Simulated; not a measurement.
Values are calculated unless marked as measured or tabulated.
Hs+, 107 electrons, occupied as [Rn] 5f14 6d5 7s2 (the NIST ground configuration).

Code: a radial shooting solver on a logarithmic mesh with Libxc functionals. Model: non-relativistic Kohn-Sham, exchange-only B88, spin-polarised, spherical densities, point nucleus; open shells are filled with parallel spins first (spin-orbit coupling, left out, can overturn this in heavy ions); relativity is left out, which matters for an element this heavy.

Energy parts (eV):
total: -1021894.26
kinetic: 1021894.26
electron-nucleus: -2422711.26
Hartree: 394196.17
exchange: -15273.44

Orbitals (lengths in bohr, moments of r in powers of bohr; <r^-3> diverges for s and p1/2; r(max) is where P^2 peaks):
| orbital | occ. | eigenvalue (eV) | r(max) | <r^-3> | <1/r> | <r^2> |
|---|---|---|---|---|---|---|
| 1s up | 1 | -140169.2 | 0.009292 | - | 107.4 | 0.0002612 |
| 1s down | 1 | -140169.2 | 0.009292 | - | 107.4 | 0.0002612 |
| 2s up | 1 | -25125.00 | 0.05006 | - | 25.65 | 0.003963 |
| 2s down | 1 | -25124.81 | 0.05006 | - | 25.65 | 0.003963 |
| 2p up | 3 | -24439.57 | 0.03866 | 46420 | 25.71 | 0.002897 |
| 2p down | 3 | -24439.42 | 0.03866 | 46420 | 25.71 | 0.002897 |
| 3s up | 1 | -6685.590 | 0.1340 | - | 10.25 | 0.02331 |
| 3s down | 1 | -6685.523 | 0.1340 | - | 10.25 | 0.02331 |
| 3p up | 3 | -6337.890 | 0.1251 | 10870 | 10.22 | 0.02109 |
| 3p down | 3 | -6337.828 | 0.1251 | 10870 | 10.22 | 0.02109 |
| 3d up | 5 | -5687.579 | 0.09682 | 2014 | 10.19 | 0.01572 |
| 3d down | 5 | -5687.470 | 0.09683 | 2014 | 10.19 | 0.01572 |
| 4s up | 1 | -1846.150 | 0.2862 | - | 4.791 | 0.09909 |
| 4s down | 1 | -1846.042 | 0.2862 | - | 4.791 | 0.09908 |
| 4p up | 3 | -1676.490 | 0.2817 | 3034 | 4.725 | 0.09786 |
| 4p down | 3 | -1676.373 | 0.2817 | 3034 | 4.725 | 0.09786 |
| 4d up | 5 | -1357.665 | 0.2676 | 527.3 | 4.598 | 0.09347 |
| 4d down | 5 | -1357.520 | 0.2676 | 527.3 | 4.598 | 0.09346 |
| 4f up | 7 | -908.9851 | 0.2203 | 147.6 | 4.413 | 0.08059 |
| 4f down | 7 | -908.8494 | 0.2203 | 147.6 | 4.413 | 0.08058 |
| 5s up | 1 | -437.9975 | 0.5645 | - | 2.338 | 0.3841 |
| 5s down | 1 | -437.7290 | 0.5646 | - | 2.338 | 0.3841 |
| 5p up | 3 | -365.3250 | 0.5744 | 827.7 | 2.254 | 0.4068 |
| 5p down | 3 | -365.0569 | 0.5745 | 827.4 | 2.254 | 0.4067 |
| 5d up | 5 | -234.0450 | 0.5963 | 126.8 | 2.071 | 0.4666 |
| 5d down | 5 | -233.7460 | 0.5964 | 126.9 | 2.071 | 0.4659 |
| 5f up | 7 | -69.7065 | 0.6490 | 24.96 | 1.696 | 0.6825 |
| 5f down | 7 | -69.1150 | 0.6486 | 25.17 | 1.703 | 0.6725 |
| 6s up | 1 | -73.9767 | 1.169 | - | 1.020 | 1.799 |
| 6s down | 1 | -71.2617 | 1.161 | - | 1.032 | 1.767 |
| 6p up | 3 | -51.6172 | 1.254 | 142.3 | 0.9235 | 2.173 |
| 6p down | 3 | -48.4973 | 1.242 | 147.8 | 0.9358 | 2.135 |
| 6d up | 5 | -18.0020 | 1.538 | 13.06 | 0.6885 | 3.924 |
| 6d down | 0 | -14.4630 | 1.523 | 12.98 | 0.6807 | 4.185 |
| 7s up | 1 | -11.4483 | 2.815 | - | 0.3910 | 11.40 |
| 7s down | 1 | -9.9055 | 2.994 | - | 0.3576 | 13.29 |

The highest occupied level is 7s down at -9.906 eV. The configuration is held as typed, so some empty levels lie below it. The spin density at the nucleus is -0.172 e/bohr^3 (1s -0.034, 2s -0.147, 3s -0.211, 4s -0.003, 5s 0.452, 6s -5.937, 7s 5.708). The density falls to 0.001 e/bohr^3 at r = 4.71 bohr.

Timing: the calculation behind this took 0.49 s of wall time on one thread (processor not recorded).
